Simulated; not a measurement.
Program: an electronic-structure code.

Input:

```yaml
crystal:
  periodic: [false, false, false]
  atoms:
    - { symbol: Ta, position_ang: [-0.162317, 0.06062, 0.1369] }
    - { symbol: "N", position_ang: [2.180862, -0.253027, 0.125482] }
    - { symbol: H, position_ang: [2.469255, -0.930495, 0.834798] }
    - { symbol: H, position_ang: [2.50597, -0.593048, -0.782229] }
    - { symbol: O, position_ang: [-0.00829, -0.224453, 2.038322] }
    - { symbol: H, position_ang: [0.085972, 0.319224, 2.82728] }
    - { symbol: O, position_ang: [0.078118, 0.558587, -1.71097] }
    - { symbol: H, position_ang: [0.202026, 1.371603, -2.211545] }
    - { symbol: F, position_ang: [-2.037905, 0.263821, 0.13622] }
    - { symbol: F, position_ang: [-0.013862, -1.797896, -0.247747] }
    - { symbol: F, position_ang: [0.418601, 1.864518, 0.527028] }
    - { symbol: H, position_ang: [2.661171, 0.628545, 0.320361] }
basis:
  gaussian: { orbitals: def2-SVP }
hamiltonian:
  xc: b3lyp
neb:
  order_check: false
  images: 5
  f_tol: 0.05
  max_iterations: 8
  final_atoms:
    - { symbol: Ta, position_ang: [-0.10204227, 0.43389044, 0.19975308] }
    - { symbol: "N", position_ang: [2.21516263, -0.03160623, 0.16273294] }
    - { symbol: H, position_ang: [2.37896069, -1.03453581, 0.04913656] }
    - { symbol: H, position_ang: [2.67812618, 0.45050541, -0.61081203] }
    - { symbol: O, position_ang: [0.03599572, 0.02540743, 2.0800392] }
    - { symbol: H, position_ang: [-0.08195816, -0.75387092, 2.63319116] }
    - { symbol: O, position_ang: [0.07079043, 0.49523251, -1.72077441] }
    - { symbol: H, position_ang: [-0.03685619, -0.12670488, -2.44796111] }
    - { symbol: F, position_ang: [-1.93826384, 0.86385891, 0.23601938] }
    - { symbol: F, position_ang: [-0.15953236, -1.48569762, -0.03831501] }
    - { symbol: F, position_ang: [0.65069919, 2.16794207, 0.42072544] }
    - { symbol: H, position_ang: [2.66851899, 0.26357769, 1.0301648] }
  initial_path:
    images:
      - { positions_ang: [[-0.162317, 0.06062, 0.1369], [2.180862, -0.253027, 0.125482], [2.469255, -0.930495, 0.834798], [2.50597, -0.593048, -0.782229], [-0.00829, -0.224453, 2.038322], [0.085972, 0.319224, 2.82728], [0.078118, 0.558587, -1.71097], [0.202026, 1.371603, -2.211545], [-2.037905, 0.263821, 0.13622], [-0.013862, -1.797896, -0.247747], [0.418601, 1.864518, 0.527028], [2.661171, 0.628545, 0.320361]] }
      - { positions_ang: [[-0.1100394, 0.06348771, 0.08915255], [2.28574922, -0.21636554, 0.08211772], [2.63822609, -0.86734862, 0.79877186], [2.69434051, -0.27358917, -0.76655601], [-0.01112639, -0.16551705, 2.02896211], [-0.0593153, -0.1065774, 2.64927851], [0.05402226, 0.4344218, -1.81495568], [-0.09339, 0.765393, -2.27475043], [-1.63393192, 0.78035869, 0.12085903], [-0.37859746, -1.70252118, -0.1998824], [0.55758332, 1.80102444, 0.78259007], [2.43608006, 0.75523233, 0.49831264]] }
      - { positions_ang: [[-0.0577618, 0.06635541, 0.0414051], [2.39063643, -0.17970408, 0.03875344], [2.80719718, -0.80420223, 0.76274572], [2.88271103, 0.04586966, -0.75088301], [-0.01396279, -0.10658111, 2.01960222], [-0.20460259, -0.5323788, 2.47127703], [0.02992652, 0.3102566, -1.91894135], [-0.388806, 0.159183, -2.33795585], [-1.22995883, 1.29689639, 0.10549807], [-0.74333291, -1.60714637, -0.15201779], [0.69656564, 1.73753087, 1.03815214], [2.21098912, 0.88191966, 0.67626429]] }
      - { positions_ang: [[-0.0054842, 0.06922312, -0.00634234], [2.49552365, -0.14304263, -0.00461084], [2.97616827, -0.74105585, 0.72671957], [3.07108154, 0.36532849, -0.73521002], [-0.01679918, -0.04764516, 2.01024234], [-0.34988989, -0.9581802, 2.29327554], [0.00583078, 0.1860914, -2.02292703], [-0.684222, -0.447027, -2.40116128], [-0.82598575, 1.81343408, 0.0901371], [-1.10806837, -1.51177155, -0.10415319], [0.83554796, 1.67403731, 1.29371421], [1.98589818, 1.00860699, 0.85421593]] }
      - { positions_ang: [[-0.03767022, 0.19077889, 0.06235613], [2.40206998, -0.10589716, 0.05117042], [2.77709908, -0.8388825, 0.50085857], [2.94009642, 0.39372079, -0.69374402], [0.00079912, -0.0232943, 2.03350796], [-0.26057931, -0.8900771, 2.40658075], [0.027484, 0.28913844, -1.92220949], [-0.4684334, -0.34025296, -2.41676122], [-1.19674511, 1.49690902, 0.13876453], [-0.7918897, -1.50308024, -0.08220713], [0.7739317, 1.83867223, 1.00271795], [2.21343845, 0.76026389, 0.91286555]] }
      - { positions_ang: [[-0.06985625, 0.31233467, 0.1310546], [2.3086163, -0.06875169, 0.10695168], [2.57802988, -0.93670916, 0.27499756], [2.8091113, 0.4221131, -0.65227802], [0.01839742, 0.00105657, 2.05677358], [-0.17126873, -0.82197401, 2.51988595], [0.04913721, 0.39218548, -1.82149195], [-0.25264479, -0.23347892, -2.43236116], [-1.56750448, 1.18038397, 0.18739196], [-0.47571103, -1.49438893, -0.06026107], [0.71231545, 2.00330715, 0.7117217], [2.44097872, 0.51192079, 0.97151518]] }
      - { positions_ang: [[-0.10204227, 0.43389044, 0.19975308], [2.21516263, -0.03160623, 0.16273294], [2.37896069, -1.03453581, 0.04913656], [2.67812618, 0.45050541, -0.61081203], [0.03599572, 0.02540743, 2.0800392], [-0.08195816, -0.75387092, 2.63319116], [0.07079043, 0.49523251, -1.72077441], [-0.03685619, -0.12670488, -2.44796111], [-1.93826384, 0.86385891, 0.23601938], [-0.15953236, -1.48569762, -0.03831501], [0.65069919, 2.16794207, 0.42072544], [2.66851899, 0.26357769, 1.0301648]] }
  n_images: 5
```

Launched with:

```bash
$ dft run input.yaml --threads 4 --pin off --max-ram 5120MiB --backend cpu --events-out ev --progress --plain --runs-dir out
```

Task: What happens when this is run?

Result: The program refused the input.

```
Error: YAML parse error: error: line 47 column 3: unknown field `n_images`, expected one of images, spring, climbing, order_check, relax_end_points, f_tol, exx_force_gate, max_iterations, max_displacement, density_extrapolation, optimiser, initial_path, freeze_fraction, magnetization_jump, magnetization_bend, levels_near_fermi, parallel_images, constraints, final_atoms
  --> <input>:47:3
   |
45 |       - { positions_ang: [[-0.06985625, 0.31233467, 0.1310546], [2.…
46 |       - { positions_ang: [[-0.10204227, 0.43389044, 0.19975308], [2…
47 |   n_images: 5
   |   ^ unknown field `n_images`, expected one of images, spring, climbing, order_check, relax_end_points, f_tol, exx_force_gate, max_iterations, max_displacement, density_extrapolation, optimiser, initial_path, freeze_fraction, magnetization_jump, magnetization_bend, levels_near_fermi, parallel_images, constraints, final_atoms
```

Timing: the B3LYP/def2-SVP path search behind this (12 atoms in its input) lasted 0.02 s of wall time on 4 threads of Arm Neoverse V1. The host was shared with other jobs. The program was a development build.
